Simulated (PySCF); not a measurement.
**Calculated NMR parameters of O=C1CC=C([SiH3])CN1**

| Item | Value |
| --- | --- |
| Formula | C5H9NOSi |
| SMILES | O=C1CC=C([SiH3])CN1 |
| Point group of the computed structure | C1 |
| Degrees of unsaturation | 3 |
| Carbon signals | 5 |
| Proton signals | 5 |

Mapped SMILES: `[O:1]=[C:2]1[CH2:3][CH:4]=[C:5]([SiH3:6])[CH2:7][NH:8]1`. Hydrogens are named by the atom that carries them.

- PBE0/pcSseg-1 with gauge-including orbitals
- geometry: GFN2-xTB
- run in PySCF 2.14
- averaged over atoms made equivalent by symmetry, fast rotation or ring inversion, non-relativistic Hamiltonian, in vacuum, one computed conformer

Referencing at the same level of theory: TMS for ¹H (σref 31.72), ¹³C (σref 186.93), ²⁹Si (σref 349.16); ¹⁵N (σref 267.73) vs NH3; ¹⁷O (σref 336.08) vs H2O.

| carbon | δC, type | δH (multiplicity) | HMBC from (2–3 bonds) | span of the C tensor (ppm) |
| --- | --- | --- | --- | --- |
| C2 | 169.5, C | – | H(C4), H(C7), H(C3) | 168 |
| C3 | 40.4, CH2 | 2.93 (m) | H(C4) | 25 |
| C4 | 150.8, CH | 6.85 (t) | H(Si6), H(C7), H(C3) | 234 |
| C5 | 137.2, C | – | H(C4), H(Si6), H(C7), H(C3) | 230 |
| C7 | 48.3, CH2 | 4.03 (m) | H(C4), H(Si6) | 36 |

Other nuclei:
```csv
atoms,nucleus,environment,δ (ppm),σ (ppm)
H(N8),¹H,hydrogen on an amide-type nitrogen,4.73,26.99
H(Si6),¹H,hydrogen on a silicon bonded to C,4.22,27.49
Si6,²⁹Si,"silicon bonded to C, 3 H",-73.6,422.7
N8,¹⁵N,amide-type nitrogen,124.2,143.5
O1,¹⁷O,amide-type carbonyl oxygen,415.1,-79.0
```

1. Carbon types of the structure: 2 × C, 1 × CH, 2 × CH2, leaving 4 H on heteroatoms.
2. δC 169.5: amide carbonyl carbon; it is a carbonyl in resonance with an O or N lone pair, the region of acids, esters and amides.
3. δC 150.8: alkene CH; the olefinic region.
4. δC 137.2: fully substituted alkene carbon; as expected for a trigonal carbon in a double bond.
5. δC 40.4: sp3 CH2 α to a carbonyl; α to the electron-withdrawing carbonyl group.
6. δH 6.85: hydrogen on an alkene CH; a vinylic proton, deshielded by the sp2 carbon and the C=C anisotropy.

OH and NH positions are those of a molecule without intermolecular hydrogen bonds; in solution they move with solvent, concentration and temperature, and exchange usually removes their couplings. Amide-type NH protons are broadened by 14N but still split neighbouring CH signals. Shifts are as computed. Against solution values, carbons near 30 ppm lie about +3 ppm off and those near 130 ppm about +5 ppm. Of 1309 compounds with measured shifts, 239 miss one by over three times the rms of a fit or turn the order of signals round; such compounds aren't used in these exercises. Hydrogen bonding in solution shields acid and N–H amide carbonyl oxygens by tens of ppm. The C=O carbon of an acid or of an amide with N–H lies up to 10 ppm further downfield in solution, through hydrogen bonding that the calculation lacks. Unscaled 17O shifts of doubly bonded oxygen tend to come out too high, by tens of ppm or more. Experimental scales use liquid or dissolved standards, which lie at an offset from isolated NH3 (liquid NH3: subtract about 20 ppm) and H2O (liquid H2O: subtract about 36 ppm). Multiplicities follow the n + 1 count of equivalent neighbours, as no J values were calculated; m marks all less simple cases, F and P coupling included.

Timing: the PBE0/pcSseg-1 NMR shielding run behind this (17 atoms in its input) needed 40 s (wall time) on one thread of Arm Neoverse V1, with a peak memory of 0.84 GiB. The host was shared with other jobs, which can slow a run.
